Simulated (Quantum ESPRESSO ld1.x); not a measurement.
No II, 101 electrons, occupied as [Rn] 5f12 6d2 7s1 (not the ground configuration).

Calculated with ld1.x of Quantum ESPRESSO 7.5: Dirac Kohn-Sham, PBE, spin-unpolarised, spherical densities, point nucleus; open shells fill j = l - 1/2 first.

Energy parts (eV):
part                    energy
total                 -1001684
kinetic                1320770
electron-nucleus      -2672681
Hartree                 366101
exchange-correlation    -15874

Orbitals (lengths in bohr, moments of r in powers of bohr; r(max) is where P^2 peaks; r(90%) holds 90 % of the orbital's charge):
| orbital | occ. | eigenvalue (eV) | r(max) | <r^2> | r(90%) | small-component weight |
|---|---|---|---|---|---|---|
| 1s1/2 | 2 | -150017 | 0.006594 | 0.0001916 | 0.0217 | 1.64e-01 |
| 2s1/2 | 2 | -29194.4 | 0.04101 | 0.002774 | 0.0763 | 3.95e-02 |
| 2p1/2 | 2 | -28218.1 | 0.02829 | 0.001864 | 0.0654 | 3.96e-02 |
| 2p3/2 | 4 | -21718.4 | 0.03864 | 0.003020 | 0.0810 | 3.18e-02 |
| 3s1/2 | 2 | -7611.54 | 0.1167 | 0.01808 | 0.185 | 1.37e-02 |
| 3p1/2 | 2 | -7172.57 | 0.1073 | 0.01608 | 0.178 | 1.37e-02 |
| 3p3/2 | 4 | -5634.55 | 0.1276 | 0.02210 | 0.207 | 1.14e-02 |
| 3d3/2 | 4 | -4978.49 | 0.09731 | 0.01636 | 0.184 | 1.13e-02 |
| 3d5/2 | 6 | -4688.57 | 0.1025 | 0.01792 | 0.191 | 1.07e-02 |
| 4s1/2 | 2 | -2060.93 | 0.2587 | 0.08222 | 0.386 | 5.18e-03 |
| 4p1/2 | 2 | -1858.27 | 0.2539 | 0.08104 | 0.387 | 5.07e-03 |
| 4p3/2 | 4 | -1436.99 | 0.2920 | 0.1064 | 0.441 | 4.18e-03 |
| 4d3/2 | 4 | -1127.47 | 0.2784 | 0.1031 | 0.442 | 3.96e-03 |
| 4d5/2 | 6 | -1053.79 | 0.2888 | 0.1107 | 0.457 | 3.76e-03 |
| 4f5/2 | 6 | -645.987 | 0.2400 | 0.09900 | 0.448 | 3.42e-03 |
| 4f7/2 | 8 | -625.276 | 0.2445 | 0.1025 | 0.455 | 3.34e-03 |
| 5s1/2 | 2 | -489.932 | 0.5240 | 0.3325 | 0.768 | 1.83e-03 |
| 5p1/2 | 2 | -405.700 | 0.5341 | 0.3533 | 0.796 | 1.72e-03 |
| 5p3/2 | 4 | -294.558 | 0.6091 | 0.4639 | 0.913 | 1.38e-03 |
| 5d3/2 | 4 | -173.757 | 0.6416 | 0.5534 | 1.01 | 1.15e-03 |
| 5d5/2 | 6 | -157.400 | 0.6646 | 0.5977 | 1.05 | 1.08e-03 |
| 6s1/2 | 2 | -78.6114 | 1.088 | 1.572 | 1.68 | 4.58e-04 |
| 6p1/2 | 2 | -52.7837 | 1.172 | 1.934 | 1.89 | 3.72e-04 |
| 6p3/2 | 4 | -34.6700 | 1.385 | 2.815 | 2.29 | 2.54e-04 |
| 5f5/2 | 6 | -23.3523 | 0.7695 | 1.152 | 1.54 | 6.26e-04 |
| 5f7/2 | 6 | -20.8031 | 0.7854 | 1.231 | 1.59 | 5.95e-04 |
| 7s1/2 | 1 | -11.3878 | 2.766 | 11.34 | 4.61 | 5.96e-05 |
| 6d3/2 | 2 | -9.0617 | 1.888 | 7.195 | 3.85 | 9.90e-05 |
| 6d5/2 | 0 | -8.0942 | 2.018 | 8.326 | 4.15 | 8.44e-05 |

The highest occupied level is 6d3/2 at -9.062 eV. The density falls to 0.001 e/bohr^3 at r = 4.50 bohr. Summed over all electrons, <r^2> = 70.91 bohr^2, which gives a Langevin (diamagnetic) susceptibility term of -56.2 x 10^-6 cm^3/mol.

Run time: the calculation behind this took 1.3 s (wall time) on one thread (processor not recorded).
